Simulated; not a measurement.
All-electron atom: Cu in [Ar] 3d10 4s1 (the NIST ground configuration).

Method: scalar-relativistic Kohn-Sham, r2SCAN, spin-unpolarised, spherical densities, finite nucleus; meta-GGA in the generalised Kohn-Sham scheme; Fermi nuclear charge, rms radius 3.8823 fm; computed with a radial shooting solver on a logarithmic mesh with Libxc functionals.

Energy parts (hartree):
part                       energy
total                 -1655.09514
kinetic                1679.74573
electron-nucleus      -3985.58363
Hartree                 718.53282
exchange-correlation    -67.79006

Orbitals (lengths in bohr, moments of r in powers of bohr; r(max) is where P^2 peaks; r(90%) holds 90 % of the orbital's charge):
orbital  occ.  eigenvalue (hartree)  r(90%)     <r^2>   r(max)
1s          2             -326.2793  0.0931  0.003658  0.03412
2s          2             -39.42366   0.363   0.06507   0.1964
2p          6             -33.95911   0.337   0.05224   0.1583
3s          2              -4.35637    1.07    0.5855   0.6129
3p          6              -2.73551    1.16    0.6649   0.6200
3d         10              -0.18824    1.89     1.546   0.6060
4s          1              -0.16622    4.59     10.24    2.297

The highest occupied level is 4s at -4.523 eV. For comparison, the ionisation energy in NIST's Atomic Spectra Database is 7.726 eV (measured). In exact Kohn-Sham theory the highest level is minus the ionisation energy, but local and semilocal functionals leave it too shallow, through self-interaction and a potential that decays too fast; potentials with the right tail come closer.

Beside tabulated values, note that spin-unpolarised runs miss the spin-polarisation part of the exchange energy of open shells.

Run time: the calculation behind this took 0.14 s of wall time on one thread (processor not recorded).
